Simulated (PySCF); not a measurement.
Computed shifts of a molecule C3H6BFO, PySCF with PBE/pcSseg-1, GIAO, gas phase, atoms alike by connectivity averaged where their shifts nearly agree, in ppm (number of nuclei): ¹³C: 149.1 (1), 122.9 (1), 27.6 (1). ¹H: 6.49 (1), 5.93 (1), 5.65 (1), 5.54 (1), 2.17 (2). ¹⁹F: -115.2 (1). References: ¹¹B against BF3 (σ = 83.9 ppm); ¹³C against TMS (σ = 182.0 ppm); ¹H against TMS (σ = 31.49 ppm); ¹⁹F against CFCl3 (σ = 133.6 ppm); ¹⁷O against H2O (σ = 334.3 ppm), references at their B3LYP-D3(BJ)/def2-TZVP geometries, non-relativistic. Geometry optimised at B3LYP-D3(BJ)/def2-SVP. One conformer was computed; it need not be the lowest.

Which structure fits?
A. C=CCB(O)F
B. OB1CC[C@H]1F
C. C[C@H]1CB(F)O1
D. CB1OC[C@H]1F

A, C=CCB(O)F
